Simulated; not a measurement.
Task: These are the eigenvalues of the occupied orbitals of an atom or ion with whole-number occupations (eV). All-electron calculation, Dirac Kohn-Sham, PBE, spin-unpolarised, spherical densities, point nucleus. Program: a radial shooting solver on a logarithmic mesh with Libxc functionals.

orbital  eigenvalue
1s1/2     -115835.3
2s1/2     -21632.09
2p1/2     -20852.93
2p3/2     -17023.08
3s1/2     -5460.102
3p1/2     -5107.328
3p3/2     -4224.842
3d3/2     -3668.829
3d5/2     -3489.911
4s1/2     -1391.112
4p1/2     -1232.423
4p3/2     -1002.373
4d3/2     -750.4187
4d5/2     -708.1395
4f5/2     -377.1177
4f7/2     -366.1052
5s1/2     -308.8086
5p1/2     -247.3460
5p3/2     -192.9905
5d3/2     -103.2849
5d5/2      -95.2295
6s1/2      -47.6027
6p1/2      -29.8996
6p3/2      -21.0368
7s1/2       -4.2424
5f5/2       -3.6975
5f7/2       -2.8685
6d3/2       -2.6353
6d5/2       -2.1446

Which element is it, and in what charge state? The configuration may be excited. Open shells, if any, are shared by 2j + 1.

Result: Z = 92, uranium, charge 0: U in [Rn] 5f3 6d1 7s2. The list shows which subshells hold electrons but not how many an open one holds; the 1s level, -4256.9 hartree, gives Z - s = 92.3 by -(Z - s)^2/2, which with screening and relativity narrows Z to a few neighbours, and the depths of the outer levels then fix element, charge and occupations together.

The calculation behind this took 0.24 s of wall time on one thread (processor not recorded).
